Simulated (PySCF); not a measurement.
# Telling isomers of C3H10O2Si3 apart by NMR

[PySCF 2.14.0 with density-fitted response routines: geometry from GFN2-xTB; PBE0/pcSseg-1 with gauge-including orbitals; one computed conformer; in vacuum; non-relativistic; fast rotation and ring inversion assumed for equivalent nuclei]

References, each an isolated molecule treated in the same way: TMS for ¹H and ¹³C. Where no couplings were computed, multiplicities follow the n + 1 count of equivalent neighbours, and m marks all less simple cases (inequivalent or close neighbours, rings, F or P nearby). Shifts are as computed. Against solution values, carbons near 30 ppm lie about +3 ppm off and those near 130 ppm about +5 ppm. Of 1211 compounds with measured shifts, 218 miss one by over three times the rms of a fit or turn the order of signals round; such compounds aren't used in these exercises.

(1) Tabulate the signals of `[SiH3]O[C@@]1([SiH3])C=CO[SiH2]1`, `O=C[SiH2]C([SiH3])([SiH3])C=O` and their relative energies.

(2) What is the quickest way to tell [SiH3]O[C@@]1([SiH3])C=CO[SiH2]1 from O=C[SiH2]C([SiH3])([SiH3])C=O?

Answers

(1) 
```json
{"SMILES": "[SiH3]O[C@@]1([SiH3])C=CO[SiH2]1", "carbon types": "1×C 2×CH", "δC": "156.3, 114.5, 69.6", "δH": "6.57 (d, 1H), 5.83 (d, 1H), 5.53 (m, 1H), 4.95 (m, 1H), 4.89 (s, 3H), 4.04 (s, 3H)", "E rel. (kcal/mol)": "0.0"}
{"SMILES": "O=C[SiH2]C([SiH3])([SiH3])C=O", "carbon types": "1×C 2×CH", "δC": "242.7, 206.8, 28.2", "δH": "12.27 (t, 1H), 9.62 (s, 1H), 4.34 (d, 2H), 4.15 (s, 6H)", "E rel. (kcal/mol)": "29.3"}
```

Energies are electronic energies at PBE0/pcSseg-1 on these geometries, without zero-point or thermal terms, each for the one conformer computed, which needn't be the lowest.

(2) Both give the same number of carbon signals, with the same numbers of each carbon type, so the positions decide. The first has a β carbon of an enol-ether or enamine type C=C (CH) at 114.5 ppm, the second a carbonyl carbon (CH) at 242.7 ppm. Their most deshielded carbons lie at 156.3 and 242.7 ppm. In the proton spectra the most deshielded non-exchanging signals are 6.57 (d, 1H) and 12.27 (t, 1H).

Timing: of two timed runs behind this (PBE0/pcSseg-1 NMR shielding; inputs of 18 atoms), the shorter needed 74 s of wall time and the longer 75 s, on one thread of Arm Neoverse N1. The hosts were shared, so the times are rough.
